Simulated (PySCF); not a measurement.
Isomers of C4H12BN and their computed core-level spectra.

Computed with PySCF, delta-SCF UKS SCAN, pcX-2 on the ionised atom, pcseg-1 elsewhere, spin-free X2C. Geometries: PBE0-D3(BJ)/def2-SVP; isolated species, one conformer each.

Line lists (1s up to Mg, 2p3/2 beyond; areas count atoms within a level, one atom standing for each set equivalent by bonding):
1. B 1s: 194.84 eV; C 1s: 289.62 (area 2), 290.65 (area 1), 291.47 (area 1) eV; N 1s: 404.52 eV
2. B 1s: 193.95 eV; C 1s: 289.10 (area 1), 289.15 (area 1), 289.18 (area 1), 289.92 (area 1) eV; N 1s: 407.87 eV
3. B 1s: 194.68 eV; C 1s: 289.58 (area 2), 291.39 (area 2) eV; N 1s: 404.56 eV
4. B 1s: 193.52 eV; C 1s: 290.95 (area 2), 291.04 (area 1), 292.05 (area 1) eV; N 1s: 407.19 eV
5. B 1s: 193.41 eV; C 1s: 291.24 (area 1), 291.28 (area 1), 292.07 (area 1), 292.11 (area 1) eV; N 1s: 407.07 eV

Structures:
A. `C=C(C)[B@@H-](C)[NH3+]`
B. `CB(C)N(C)C`
C. `[BH3-][NH2+]C1CCC1`
D. `CCNB(C)C`
E. `[BH3-][N@@H+](C)C1CC1`

Which list belongs to which compound?

- 1 = D: another candidate has the same counts of sites, so positions decide. B 1s: 194.84 three-coordinate boron; C 1s: 289.62 sp3 carbon bound to boron (×2), 290.65 methyl carbon, 291.47 sp3 carbon bound to nitrogen; N 1s: 404.52 boron-bound nitrogen.
- 2 = A: another candidate has the same counts of sites, so positions decide. B 1s: 193.95 four-coordinate boron; C 1s: 289.10 terminal =CH2 carbon, 289.15 sp3 carbon bound to boron, 289.18 fully substituted alkene carbon, 289.92 allylic carbon; N 1s: 407.87 nitrogen bonded to B and 3 H.
- 3 = B: no other candidate has these counts of sites. B 1s: 194.68 three-coordinate boron; C 1s: 289.58 sp3 carbon bound to boron (×2), 291.39 N-methyl carbon (×2); N 1s: 404.56 boron-bound nitrogen.
- 4 = C: another candidate has the same counts of sites, so positions decide. B 1s: 193.52 four-coordinate boron; C 1s: 290.95 four-membered-ring carbon (×2), 291.04 four-membered-ring carbon, 292.05 sp3 carbon bound to nitrogen; N 1s: 407.19 nitrogen bonded to B, C and 2 H.
- 5 = E: another candidate has the same counts of sites, so positions decide. B 1s: 193.41 four-coordinate boron; C 1s: 291.24 three-membered-ring carbon, 291.28 three-membered-ring carbon, 292.07 sp3 carbon bound to nitrogen, 292.11 N-methyl carbon; N 1s: 407.07 nitrogen bonded to B, 2 C and H.

2 of these hole states are spin-contaminated (⟨S²⟩ up to 0.88, against 0.75; counted from 0.85) and less certain.

Run times: 5 timed runs behind this (inputs of 18 atoms) took 60 to 88 s of wall time each (median 62 s), on one thread (processor not recorded).
